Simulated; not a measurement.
Born–Oppenheimer molecular dynamics of CH$_{5}$B$_{2}$N (9 atoms, charge 0, multiplicity 1). It starts from a relaxed structure.

These are results of RKS PBE0/STO-3G, not measurements.

```
ensemble        : NVT, Nosé–Hoover chain
time step       : 0.5 fs
steps asked     : 170
set temperature : 400 K
thermostat      : time constant 300 fs, chain length 3
masses          : H 10 u
seed            : 23172
```

Frames 2.5 fs apart, positions in Å, forces in eV/Å.

Velocities at 25.0 fs (Å/ps):

```
N 1.81 -2.93 2.21
B 2.98 -1.65 1.98
B -4.08 1.10 -1.47
C -0.30 -3.94 -3.15
H -1.97 1.64 -0.01
H -0.07 2.68 -4.90
H -4.28 3.41 1.89
H 5.68 4.60 6.44
H -0.35 -2.91 -3.28
```

```xyz
9
Properties=species:S:1:pos:R:3:forces:R:3 time_fs=25.0 energy_less_start_eV=0.219 T=159
N -0.525 1.271 -0.893 -1.92 0.53 0.81
B 0.140 0.279 -0.254 0.42 -0.15 -0.47
B 1.159 -0.820 0.046 1.23 0.14 -1.40
C -0.120 -0.878 0.792 -0.39 0.35 1.08
H -0.326 1.563 -1.856 0.24 0.35 -0.53
H -1.439 1.674 -0.538 0.83 -0.23 -0.48
H 2.285 -0.962 0.264 0.18 -0.47 0.40
H -1.104 -1.255 0.565 -0.58 -0.37 -0.54
H 0.003 -0.914 1.857 -0.02 -0.14 1.14
9
Properties=species:S:1:pos:R:3:forces:R:3 time_fs=27.5 energy_less_start_eV=0.259 T=114
N -0.524 1.265 -0.886 -1.69 0.74 0.12
B 0.148 0.275 -0.251 -0.10 0.33 -0.68
B 1.152 -0.817 0.039 1.62 -0.24 -1.22
C -0.122 -0.887 0.787 0.43 0.66 1.38
H -0.330 1.567 -1.857 0.26 0.12 -0.07
H -1.437 1.680 -0.551 0.69 -0.28 -0.23
H 2.275 -0.955 0.270 0.23 -0.49 0.40
H -1.093 -1.245 0.579 -1.54 -0.68 -0.82
H 0.002 -0.922 1.853 0.09 -0.18 1.13
9
Properties=species:S:1:pos:R:3:forces:R:3 time_fs=30.0 energy_less_start_eV=0.256 T=118
N -0.531 1.262 -0.879 -0.84 0.64 -0.78
B 0.156 0.273 -0.251 -0.56 0.67 -0.73
B 1.155 -0.815 0.025 1.29 -0.47 -0.84
C -0.121 -0.893 0.789 1.04 0.81 1.17
H -0.333 1.573 -1.859 0.21 -0.10 0.45
H -1.431 1.684 -0.566 0.08 -0.10 0.17
H 2.266 -0.951 0.278 0.46 -0.50 0.39
H -1.090 -1.239 0.588 -1.88 -0.75 -0.93
H 0.002 -0.930 1.855 0.19 -0.18 1.09
9
Properties=species:S:1:pos:R:3:forces:R:3 time_fs=32.5 energy_less_start_eV=0.212 T=166
N -0.541 1.262 -0.875 0.17 0.33 -1.45
B 0.160 0.274 -0.255 -0.71 0.64 -0.58
B 1.164 -0.816 0.006 0.45 -0.44 -0.40
C -0.115 -0.894 0.796 0.92 0.67 0.57
H -0.334 1.578 -1.858 0.16 -0.23 0.71
H -1.424 1.688 -0.580 -0.71 0.21 0.58
H 2.260 -0.949 0.289 0.77 -0.51 0.37
H -1.099 -1.237 0.592 -1.31 -0.51 -0.82
H 0.003 -0.940 1.863 0.27 -0.16 1.03
9
Properties=species:S:1:pos:R:3:forces:R:3 time_fs=35.0 energy_less_start_eV=0.168 T=216
N -0.551 1.263 -0.877 0.74 0.04 -1.56
B 0.161 0.279 -0.263 -0.52 0.26 -0.28
B 1.176 -0.820 -0.015 -0.44 -0.21 0.04
C -0.104 -0.892 0.807 0.23 0.36 -0.09
H -0.334 1.582 -1.853 0.16 -0.20 0.53
H -1.421 1.693 -0.590 -1.22 0.45 0.82
H 2.259 -0.951 0.302 0.95 -0.49 0.30
H -1.115 -1.238 0.591 -0.20 -0.11 -0.58
H 0.005 -0.951 1.878 0.30 -0.11 0.82
9
Properties=species:S:1:pos:R:3:forces:R:3 time_fs=37.5 energy_less_start_eV=0.151 T=234
N -0.558 1.264 -0.885 0.52 -0.05 -0.97
B 0.159 0.285 -0.272 -0.19 -0.24 0.02
B 1.186 -0.824 -0.036 -0.93 0.04 0.52
C -0.093 -0.889 0.817 -0.53 0.03 -0.51
H -0.334 1.585 -1.845 0.24 -0.02 -0.08
H -1.426 1.700 -0.596 -1.11 0.42 0.80
H 2.263 -0.956 0.316 0.82 -0.42 0.13
H -1.132 -1.240 0.587 0.88 0.27 -0.29
H 0.010 -0.963 1.897 0.29 -0.02 0.38
9
Properties=species:S:1:pos:R:3:forces:R:3 time_fs=40.0 energy_less_start_eV=0.174 T=210
N -0.562 1.266 -0.898 -0.26 -0.03 0.10
B 0.156 0.290 -0.281 0.07 -0.58 0.21
B 1.190 -0.829 -0.054 -0.89 0.18 1.02
C -0.084 -0.885 0.824 -1.01 -0.22 -0.56
H -0.332 1.588 -1.838 0.37 0.25 -0.90
H -1.437 1.711 -0.596 -0.48 0.14 0.56
H 2.272 -0.964 0.332 0.38 -0.32 -0.13
H -1.144 -1.241 0.580 1.57 0.51 -0.07
H 0.016 -0.974 1.919 0.23 0.08 -0.23
9
Properties=species:S:1:pos:R:3:forces:R:3 time_fs=42.5 energy_less_start_eV=0.216 T=163
N -0.568 1.267 -0.910 -0.92 -0.03 1.01
B 0.153 0.291 -0.288 0.10 -0.60 0.26
B 1.190 -0.832 -0.067 -0.50 0.17 1.48
C -0.080 -0.882 0.829 -1.07 -0.37 -0.36
H -0.327 1.592 -1.836 0.43 0.45 -1.41
H -1.451 1.722 -0.594 0.22 -0.17 0.24
H 2.284 -0.973 0.346 -0.20 -0.21 -0.43
H -1.147 -1.238 0.574 1.79 0.58 0.08
H 0.023 -0.985 1.940 0.14 0.18 -0.87
9
Properties=species:S:1:pos:R:3:forces:R:3 time_fs=45.0 energy_less_start_eV=0.230 T=148
N -0.578 1.268 -0.918 -1.00 -0.05 1.16
B 0.151 0.290 -0.295 -0.05 -0.37 0.22
B 1.188 -0.835 -0.071 -0.07 0.09 1.78
C -0.081 -0.881 0.833 -0.70 -0.36 -0.07
H -0.320 1.599 -1.842 0.29 0.41 -1.19
H -1.464 1.731 -0.590 0.65 -0.37 0.02
H 2.294 -0.984 0.358 -0.69 -0.11 -0.67
H -1.139 -1.232 0.567 1.55 0.50 0.13
H 0.032 -0.995 1.955 0.03 0.27 -1.36
9
Properties=species:S:1:pos:R:3:forces:R:3 time_fs=47.5 energy_less_start_eV=0.206 T=174
N -0.591 1.268 -0.921 -0.44 -0.09 0.52
B 0.148 0.286 -0.300 -0.27 -0.06 0.16
B 1.184 -0.837 -0.065 0.18 0.04 1.82
C -0.086 -0.882 0.835 0.04 -0.20 0.17
H -0.312 1.608 -1.855 -0.06 0.15 -0.33
H -1.472 1.739 -0.586 0.71 -0.39 -0.07
H 2.300 -0.995 0.366 -0.97 -0.04 -0.76
H -1.123 -1.224 0.562 0.91 0.27 0.07
H 0.040 -1.004 1.962 -0.09 0.32 -1.58
9
Properties=species:S:1:pos:R:3:forces:R:3 time_fs=50.0 energy_less_start_eV=0.182 T=202
N -0.607 1.269 -0.923 0.43 -0.18 -0.36
B 0.144 0.282 -0.304 -0.39 0.17 0.15
B 1.182 -0.838 -0.050 0.16 0.09 1.57
C -0.090 -0.884 0.839 0.94 0.11 0.28
H -0.304 1.617 -1.870 -0.46 -0.16 0.65
H -1.477 1.745 -0.582 0.50 -0.28 -0.05
H 2.301 -1.006 0.370 -0.99 0.01 -0.71
H -1.100 -1.213 0.556 0.02 -0.06 -0.06
H 0.048 -1.010 1.960 -0.21 0.32 -1.46
9
Properties=species:S:1:pos:R:3:forces:R:3 time_fs=52.5 energy_less_start_eV=0.170 T=215
N -0.620 1.268 -0.925 1.14 -0.33 -0.95
B 0.138 0.279 -0.307 -0.32 0.21 0.19
B 1.180 -0.839 -0.025 -0.05 0.26 1.01
C -0.090 -0.885 0.844 1.54 0.43 0.19
H -0.298 1.627 -1.881 -0.75 -0.37 1.30
H -1.479 1.748 -0.578 0.26 -0.14 -0.01
H 2.295 -1.018 0.369 -0.76 0.01 -0.54
H -1.078 -1.203 0.551 -0.78 -0.36 -0.22
H 0.054 -1.015 1.949 -0.28 0.29 -0.97
```

Of the whole run (85 fs, mean temperature of the second half 191 K): The conserved energy stayed within 0.058 meV per atom of its start (net change 0.036 meV per atom), so the integration is sound. The mean temperature of the second half is 52 % below the set value. A run of 0.085 ps of so small a system gives no equilibrium averages. Limits of this set-up: minimal basis.

Run time: 5.7 min on 1 thread of Intel(R) Xeon(R) Platinum 8259CL CPU @ 2.50GHz (Skylake/Cascade Lake) (shared host), peak memory 0.1 GiB.
